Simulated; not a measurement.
Match the barriers

Saddle point of C₂H₆BClO, closed shell (C₂H₆BClO ([CH3][O][B]([CH3])[Cl]) → CH₂BCl ([CH2][B][Cl]) + CH₄O ([CH3][OH]) (still joined by a long B–O bond); bonds formed: O2–H5; bonds broken: C4–H5; bonds weakened to dative contacts: B1–O2), PBE0-D4/def2-TZVP structure:

```
atom    x (Å)    y (Å)    z (Å)
  B1  -0.4802   0.4040  -0.8667
  O2   0.7454   0.3595   0.0201
  C3   1.3042  -0.8855   0.4550
  C4  -1.5577   0.7955   0.0204
  H5  -0.0670   0.9740   0.5636
 Cl6  -0.1960   0.2599  -2.5878
  H7   2.1824  -0.6714   1.0615
  H8   1.5922  -1.4498  -0.4325
  H9   0.5705  -1.4502   1.0330
 H10  -2.4613   1.3093  -0.2837
 H11  -1.6325   0.3548   1.0174
```

Basis: def2-TZVPP, with def2-QZVPP for the basis limit; cores frozen in the correlated methods. B3LYP uses VWN-RPA correlation. Extrapolation: Hartree–Fock as exp(−7.88 √X), correlation as X^−2.97. Four methods, as single points on the PBE0-D4 structures, gave these electronic barriers from the start structure: 3.430, 3.592, 3.850, 4.279 eV.

**Question.** The methods were, in alphabetical order, B3LYP-D4, BHLYP-D4, BLYP-D4, HF. Which gave which? (Judge from chemistry; the calculation decides.)

**Answer.** The calculation gives: BLYP-D4 3.430; B3LYP-D4 3.592; BHLYP-D4 3.850; HF 4.279 eV. For comparison, CCSD(T) at an estimated basis limit (MP2 extrapolated from triple and quadruple zeta, plus CCSD(T) − MP2 in triple zeta) gives 3.633 eV.

No T1 diagnostic of these runs exceeds 0.013.

Labels in which every atom is bracketed show which atoms are joined, not bond orders.

For scale, one of the runs: CCSD(T)/def2-TZVPP, 250 basis functions, launched by `dft run in.yaml --threads 4 --pin off --events-out ev --progress --plain --max-ram 9574MiB`. The run took 4.2 min on 4 CPU threads of an Intel Xeon (shared host), with 5.5 GiB of host memory at its peak.
